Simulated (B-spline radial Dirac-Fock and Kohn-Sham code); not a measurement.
Conversion-electron coefficients: Fm, 500 keV

Z = 100 (fermium), transition energy 500 keV. Method: a Dirac-Hartree-Slater potential of the neutral atom with a Latter tail (no hole, which puts coefficients of high multipoles low close above an edge), finite nucleus with surface currents. Computed with a radial atomic solver. Subshells that would emit electrons below 1 keV are left out.

```
subshell  electron energy (keV)        E2        E4        E5        M2        M4
       K                 357.34    0.0384     0.210     0.443     0.865      2.79
      L1                 472.38   0.00891     0.137     0.454     0.216      1.40
      L2                 473.21    0.0150     0.508      1.97    0.0408     0.446
      L3                 479.11   0.00323    0.0633     0.242   0.00868     0.629
      M1                 492.82   0.00229    0.0407     0.143    0.0551     0.398
      M2                 493.22   0.00416     0.151     0.605    0.0116     0.134
      M3                 494.61  0.000962    0.0195    0.0767   0.00264     0.207
      M4                 495.24  1.55e-05   0.00189    0.0206  5.00e-05   0.00537
      M5                 495.51  6.26e-06  0.000751   0.00564  3.99e-06   0.00238
      N1                 498.07  0.000656    0.0121    0.0432    0.0158     0.117
      N2                 498.26   0.00118    0.0436     0.177   0.00331    0.0391
      N3                 498.64  0.000276   0.00565    0.0224  0.000763    0.0612
      N4                 498.94  5.13e-06  0.000637   0.00700  1.67e-05   0.00182
      N5                 499.01  2.04e-06  0.000253   0.00191  1.31e-06  0.000809
      N6                 499.40  7.34e-09  3.38e-07  6.39e-06  6.02e-09  2.59e-06
      N7                 499.42  8.87e-09  2.52e-07  4.40e-06  5.14e-09  2.48e-07
   total                           0.0758      1.21      4.29      1.23      6.30
```

Q: For a pure E4 transition, what fraction of decays emits a photon?

A: 1/(1 + α) = 0.452 with the total α = 1.21; the total includes the outer subshells that are not listed.
